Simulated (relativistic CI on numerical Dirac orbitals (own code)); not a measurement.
**Forbidden lines of Og114+**

Computed by Dirac-Coulomb-Breit CI, KLI orbitals optimised for each configuration, model QED, unscaled Slater integrals (own radial code, finite nucleus).

Configurations in the expansion (outside the closed core 1s2): 2s², 2s2p, 2p², 2p3s, 2s3s, 2p3p, 2s3p, 2s3d, 2s4s, 2s4p, 2s4d, 2s4f, 3s², 3s3p, 3p². Levels of other configurations are missing.

```csv
λ vac (Å),Lower,Upper,Type,A (s⁻¹),E lower (Ry),E upper (Ry)
0.2394,2s² ¹S0 [1],2s4d ¹D2 [37],E2,1.34e+14,0.00,3805.88
0.2403,2s2p ³P°1 [3],2s4f ³F°3 [36],E2,8.57e+13,13.71,3805.80
0.2421,2s2p ³P°0 [2],2s4p ³P°2 [31],E2,8.17e+12,11.33,3775.69
0.2422,2s2p ³P°1 [3],2s4p ³P°2 [31],E2,1.21e+13,13.71,3775.69
0.2888,2s² ¹S0 [1],2s3d ¹D2 [26],E2,4.09e+14,0.00,3155.36
0.2965,2s2p ³P°0 [2],2s3p ³P°2 [19],E2,1.20e+13,11.33,3084.43
0.2968,2s2p ³P°1 [3],2s3p ³P°2 [19],M1,8.40e+12,13.71,3084.43
0.2968,2s2p ³P°1 [3],2s3p ³P°2 [19],E2,1.81e+13,13.71,3084.43
0.2986,2p² ³P0 [4],2p3p ³D2 [23],E2,1.88e+13,45.13,3096.44
0.3434,2s2p ³P°2 [5],2s4f ³F°4 [39],E2,1.21e+14,1164.81,3818.68
0.3451,2s2p ¹P°1 [6],2s4f ¹F°3 [40],E2,1.03e+14,1178.61,3818.90
0.3490,2s2p ³P°2 [5],2s4p ³P°2 [31],E2,7.57e+12,1164.81,3775.69
0.4747,2s2p ³P°2 [5],2s3p ³P°2 [19],E2,1.92e+13,1164.81,3084.43
0.4774,2p² ¹D2 [8],2p3p ³D2 [23],E2,1.86e+13,1187.82,3096.44
0.4781,2s2p ¹P°1 [6],2s3p ³P°2 [19],E2,8.01e+12,1178.61,3084.43
0.5776,2s2p ³P°2 [5],2s3p ³P°0 [14],E2,3.59e+13,1164.81,2742.49
0.5827,2s2p ¹P°1 [6],2s3p ³P°0 [14],M1,9.67e+12,1178.61,2742.49
0.7900,2s2p ³P°0 [2],2s2p ³P°2 [5],E2,4.44e+11,11.33,1164.81
0.7916,2s2p ³P°1 [3],2s2p ³P°2 [5],E2,6.68e+11,13.71,1164.81
0.7916,2s2p ³P°1 [3],2s2p ³P°2 [5],M1,1.35e+13,13.71,1164.81
```

Terms are leading LS components. Brackets give the number of a level in order of energy, since labels repeat. The list gives strong lines, with weight on those to low levels, among the lowest 48 of 58 levels, so that lines to higher ones, which can be the strongest, are missing. Levels whose partners in the same complex of configurations lie outside the list can be far off, and so can their lines. Rates are taken at the computed energies, electric ones in the length gauge.

At this charge energies of transitions that change n are usually good to better than 1 %, and those within a shell (Δn = 0) to a few per cent.

LS names give the leading component of a level, which can be under half, so a name can repeat, a term be missing and a line seem to break the LS rules.

Timing: the calculation behind this took 1.9 s (wall time) on one thread (processor not recorded).
